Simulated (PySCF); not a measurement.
## Structure elucidation problem

The spectra below were simulated for a compound C3H5F3O.

$^{1}$H NMR (500 MHz, computed): δ 4.05 (m, 1H), 1.50 (br s, 1H), 1.31 (d, 3H).

$^{13}$C{$^{1}$H} NMR (computed): δ 137.0 (C), 73.5 (CH), 16.3 (CH3).

- shielding tensors at B97-2/pcSseg-2 (GIAO)
- geometry: PBE0-D3(BJ)/def2-TZVP
- program: PySCF
- no relativistic terms, in vacuum, one computed conformer, one averaged value for each set of equivalent atoms

Referencing at the same level of theory: TMS for $^{1}$H (σ = 31.64 ppm) and $^{13}$C (σ = 185.38 ppm).

**Question.** Which of these isomers gave the spectra?
A. COCC(F)(F)F
B. C[C@H](O)C(F)(F)F
C. OCCC(F)(F)F

**Answer.** B. 

- The formula gives 0 degrees of unsaturation.
- 3 carbon signals for 3 carbons: no two carbons are equivalent.
- Carbon types of the structure: 1 × C, 1 × CH, 1 × CH3, leaving 1 H on heteroatoms.
- δC 137.0: CF3 carbon; 3 electronegative neighbours deshield it.
- δC 73.5: sp3 CH bonded to O; the inductive effect lowers its shielding.
- δC 16.3: methyl carbon; saturated and bonded to C and H only.
- δH 4.05: hydrogen on an sp3 CH bonded to O; its carbon carries O, hence the downfield position.
- δH 1.50: hydrogen on an alcohol oxygen; exchangeable; this is the value without hydrogen bonding to other molecules.

The others: OCCC(F)(F)F has carbons computed at 136.5, 62.5, 42.9, with a different DEPT pattern; COCC(F)(F)F has carbons computed at 136.2, 74.9, 63.6, with a different DEPT pattern.

OH and NH positions are those of a molecule without intermolecular hydrogen bonds; in solution they move with solvent, concentration and temperature, and exchange usually removes their couplings. Splittings by $^{19}$F in the carbon and heteronuclear signals aren't shown, as no couplings were computed. Shifts are as computed. Against solution values, carbons near 30 ppm lie about +3 ppm off and those near 130 ppm about +7 ppm. Of 1211 compounds with measured shifts, 218 miss one by over three times the rms of a fit or turn the order of signals round; such compounds aren't used in these exercises. Multiplicities follow the n + 1 count of equivalent neighbours, as no J values were calculated; m marks all less simple cases, F and P coupling included.

Timing: 3 timed runs behind this (B97-2/pcSseg-2 NMR shielding; inputs of 12 atoms) took 37 to 43 s of wall time each, on one thread of various AMD EPYC and Arm Neoverse processors. The hosts were shared, so the times are rough.
